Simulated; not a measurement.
All-electron atom: Ta in [Xe] 4f14 5d3 6s1.75 7s0.25 (fractional occupations, a model configuration). All-electron calculation, Dirac Kohn-Sham, BLYP, spin-unpolarised, spherical densities, finite nucleus; open shells fill j = l - 1/2 first; Fermi nuclear charge, rms radius 5.3507 fm. Program: a radial shooting solver on a logarithmic mesh with Libxc functionals.

Normalised radial functions P(r) = r R(r) (large component), r in bohr:

```
   r/bohr * 5p1/2, o 5d5/2 (the largest magnitude, 1.02, reaches the edge; | marks zero, & curves that meet)
 0.004625                             o*
 0.006577                             o*
 0.009277                             o *
  0.01309                             o  *
  0.01861                             o    *
  0.02625                             |o    *
  0.03702                             |o     *
  0.05264                             | o  *
  0.07426                             *   o
   0.1047                      *      |    o
   0.1489                   *         |   o
   0.2101                           * |o
   0.2963                        o    |          *
   0.4214                     o       |            *
   0.5944                         *o  |
   0.8384      *                      |      o
    1.192  *                          |               o
    1.682            *                |                 o
    2.372                       *     |               o
    3.373                            *|         o
    4.758                             *    o
    6.711                             * o
    9.543                             &
    13.46                             &
    18.99                             &
       27                             &
    38.08                             &
```

5p1/2: eigenvalue -46.175 eV, 3 radial nodes at r = 0.0750, 0.222, 0.556 bohr, <r> = 1.22 bohr, 90 % of the charge inside 1.79 bohr. 5d5/2 (empty): eigenvalue -4.000 eV, 2 radial nodes at r = 0.218, 0.656 bohr, <r> = 2.30 bohr, 90 % of the charge inside 3.75 bohr.

Run time: the calculation behind this took 0.25 s on one thread (processor not recorded).
